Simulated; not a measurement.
A geometry optimisation was started from the structure below. [BHF]+, start shape: bent 90.

```xyz
3

B      0.0619     0.0000    -0.6093
H      0.8830     0.0000     0.2118
F     -0.9449     0.0000     0.3975
```
Charge +1, spin multiplicity 1.

Calculation: Hartree-Fock/6-31G, restricted.

After 8 energy evaluations the energy has fallen by 84.9 kcal/mol and the intended bonds are there, in a shape that is linear. The end point (C∞v): minimum.

Final geometry:
Distances (Å): B1–H2 1.162, B1–F3 1.248; angles (°): H2–B1–F3 180.0.

Bonds are judged by distance (1.2 times the sum of covalent radii, 1.32 for bridging hydrogen, 1.5 where pieces are held stiffly; atoms across a flat four-ring of two O, N, S or halogen bridges, and doubly bridged s-block atoms, are not joined).
